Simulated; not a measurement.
C3H7ClSi can be A, `C[Si@H]1C[C@H]1Cl`, or B, `[SiH3]C/C=C/Cl`.

Program: an electronic-structure code. Geometries: PBE0-D4/def2-TZVP. ΔE: electronic, gas phase. CCSD(T)/CBS adds triple-zeta CCSD(T) − MP2 to the extrapolated MP2 energy (def2 sets, frozen cores). Functionals use def2-TZVPP. B3LYP here is the variant with VWN-RPA as its local correlation; programs differ in this. Each species was taken in one conformer, which may not be the lowest.

(1) Which is lower in electronic energy at CCSD(T)/CBS, and by how much? (An estimate is asked.)

(2) Give E(B) − E(A) in kcal/mol with CCSD(T)/def2-TZVPP, ωB97M-V, B3LYP-D4, r2SCAN-D4, HF/def2-TZVPP, PBE0-D4, B3LYP. (Estimate.)

Largest T1 diagnostic: 0.011.

Answers

(1) Computed: B, by 0.7 kcal/mol.

(2) The calculation gave: CCSD(T)/def2-TZVPP -1.9, ωB97M-V 1.0, B3LYP-D4 -2.8, r2SCAN-D4 1.2, HF/def2-TZVPP -8.0, PBE0-D4 2.1, B3LYP -3.5. The order is the other way round with ωB97M-V, r2SCAN-D4, PBE0-D4.

From PBE to PBE0 (25 % exact exchange), in def2-TZVPP and without D4, E(B) − E(A) moves by +0.8 kcal/mol. In def2-TZVPP, CCSD(T) changes the Hartree–Fock value by +6.0 kcal/mol (the triples alone add +0.3 kcal/mol) and MP2 changes it by +8.4 kcal/mol.

Wall times of runs on species here (12 atoms): PBE0-D4/def2-TZVPP single point (2 runs), 3.2 to 3.8 s each; CCSD(T)/def2-TZVPP single point (2 runs), 2.3 to 3.3 min each. They ran on 4 threads of AMD EPYC 7B13 or Arm Neoverse V1. The hosts were shared with other jobs. The program was a development build.
